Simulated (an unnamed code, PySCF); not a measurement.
C3H2F2O2, SMILES O1C(OC1(F)F)=C. Atoms are numbered in the order given.

```xyz
9

C      0.0000     0.0000     2.4885
C      0.0000     0.0000     1.1660
O     -1.0178     0.0000     0.2245
C      0.0000     0.0000    -0.7352
F      0.0000     1.0728    -1.5145
F      0.0000    -1.0728    -1.5145
O      1.0178     0.0000     0.2245
H     -0.9458     0.0000     3.0273
H      0.9458     0.0000     3.0273
```
Charge 0, spin multiplicity 1.

The structure is a stationary point at TPSSh-D3(BJ)/def2-SVP. This is a generated structure with no PubChem entry under its InChIKey; it may be hypothetical.

Two levels are set side by side: PBE-D3(BJ)/def2-SVP (unnamed code) and TPSSh-D3(BJ)/def2-SVP (PySCF). Each level has its own optimised geometry; the coordinates shown are those of the second. Frequencies come from the Hessian of PySCF at each geometry. Differences are taken from unrounded values.

```csv
quantity,TPSSh-D3(BJ),PBE-D3(BJ),PBE-D3(BJ) minus TPSSh-D3(BJ)
mean bond length (Å),1.302,1.310,0.007
bond C1–C2 (Å),1.322,1.330,0.007
bond C2–O3 (Å),1.386,1.391,0.005
bond C2–O7 (Å),1.386,1.391,0.005
bond O3–C4 (Å),1.399,1.408,0.010
bond C4–F5 (Å),1.326,1.333,0.007
bond C4–F6 (Å),1.326,1.333,0.007
bond C4–O7 (Å),1.399,1.408,0.010
bond C1–H8 (Å),1.089,1.096,0.008
bond C1–H9 (Å),1.089,1.096,0.008
highest harmonic wavenumber (cm⁻¹),3308,3244,-64
mean harmonic wavenumber (cm⁻¹),1084,1054,-30
zero-point energy (kcal/mol),32.55,31.65,-0.90
```

GGA bonds tend to be longer and softer than those of functionals with exact exchange. Differences between two approximate levels are no errors against the true value.
